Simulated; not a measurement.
Species: Ga3+. Configuration: [Ar] 3d10. All-electron calculation, Dirac Kohn-Sham, LDA (Slater exchange, Perdew-Wang correlation), spin-unpolarised, spherical densities, point nucleus. Program: a radial shooting solver on a logarithmic mesh with Libxc functionals.

Normalised radial functions P(r) = r R(r) (large component), r in bohr:

| r | 2p1/2 | 3d5/2 |
|---|---|---|
| 0.006029 | 0.0370 | 0.0001 |
| 0.008642 | 0.0687 | 0.0002 |
| 0.01229 | 0.1252 | 0.0006 |
| 0.01761 | 0.2284 | 0.0017 |
| 0.02525 | 0.4059 | 0.0046 |
| 0.03618 | 0.6914 | 0.0123 |
| 0.05145 | 1.0950 | 0.0304 |
| 0.07375 | 1.6022 | 0.0729 |
| 0.1057 | 2.0649 | 0.1619 |
| 0.1503 | 2.2332 | 0.3208 |
| 0.2154 | 1.9079 | 0.5692 |
| 0.3088 | 1.1748 | 0.8607 |
| 0.4426 | 0.4629 | 1.0730 |
| 0.6293 | 0.1036 | 1.0785 |
| 0.902 | 0.0100 | 0.8704 |
| 1.293 | 0.0003 | 0.5570 |
| 1.838 | 0.0000 | 0.2704 |
| 2.635 | 0.0000 | 0.0839 |

2p1/2: eigenvalue -1149.9 eV, 0 radial nodes, <r> = 0.188 bohr, 90 % of the charge inside 0.309 bohr. 3d5/2: eigenvalue -52.655 eV, 0 radial nodes, <r> = 0.789 bohr, 90 % of the charge inside 1.35 bohr.

The run behind this took 0.13 s of wall time on one thread of Arm Neoverse N1. The host was shared with other jobs.
